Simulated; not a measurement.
Reactions of `F[SiH2]OC[SiH3]`.

Isolated molecules relaxed with PBE0-D4/def2-TZVP; ΔE leaves out vibrations. CCSD(T)/CBS adds triple-zeta CCSD(T) − MP2 to the extrapolated MP2 energy (def2 sets, frozen cores). DFT in def2-TZVPP. For Br, Ga outer-core shells are correlated without core-valence functions, which leaves a few kJ/mol of doubt a bond. Scalar relativity is left out up to krypton. One conformer a species, not always the lowest. Close contacts that the SMILES don't draw, and that count in the energies: F···B 1.87 Å in `B[SiH2]C(B)F`.

```tsv
reaction	r2SCAN-D4 (eV)	ωB97X-V (eV)	CCSD(T)/CBS(def2) (eV)
`F[SiH2]OC[SiH3]` + `OCS` → `[SiH3]OCS` + `CO[SiH2]F`	-1.10	-1.09	-1.10
`F[SiH2]OC[SiH3]` + `C#C[SiH](F)F` → `F[SiH2][SiH](F)F` + `C#COC[SiH3]`	2.62	2.60	2.82
`F[SiH2]OC[SiH3]` + `N[SiH2]F` → `F[SiH2]NC[SiH3]` + `O[SiH2]F`	-0.13	-0.12	-0.15
`F[SiH2]OC[SiH3]` + `BNB` → `BN[SiH2]F` + `BOC[SiH3]`	0.06	0.08	0.08
`F[SiH2]OC[SiH3]` + `[SH][GaH2]` → `[SiH3]C[S][GaH2]` + `O[SiH2]F`	-0.53	-0.47	-0.58
`F[SiH2]OC[SiH3]` + `O=COCO` → `O=CO[SiH2]F` + `OCOC[SiH3]`	0.19	0.19	0.18
`F[SiH2]OC[SiH3]` + `[CH3][Al]([OH])[SiH3]` → `[CH3][Al]([SiH3])[O][SiH3]` + `CO[SiH2]F`	-1.29	-1.30	-1.31
`F[SiH2]OC[SiH3]` + `C[O][Ga]([OH])[Br]` → `C[O][Ga]([Br])[O][SiH3]` + `CO[SiH2]F`	-1.18	-1.19	-1.21
`F[SiH2]OC[SiH3]` + `B[SiH2]C(B)F` → `BC(F)[SiH2]F` + `B[SiH2]OC[SiH3]`	0.41	0.29	0.32
`F[SiH2]OC[SiH3]` + `O[Si@@H]1O[C@@H]1Cl` → `O[SiH2]OC[SiH3]` + `F[Si@H]1O[C@@H]1Cl`	0.26	0.27	0.28
```

Largest T1 diagnostic: 0.015, for `O=COCO`.

Wall times of runs on species here (5 to 14 atoms): PBE0-D4/def2-TZVPP single point (28 runs), 0.85 to 11 s each on 2 to 4 threads, plus one NVIDIA H100 GPU for one of the runs; PBE0-D4/def2-TZVP vibrational analysis (20 runs), 24 s to 9.2 min each on 2 to 4 threads, plus one NVIDIA H100 GPU for one of the runs. They ran on various AMD EPYC, Arm Neoverse and Intel Xeon processors (where recorded). Some hosts and some GPUs were shared, so the times are rough. The program was a development build.
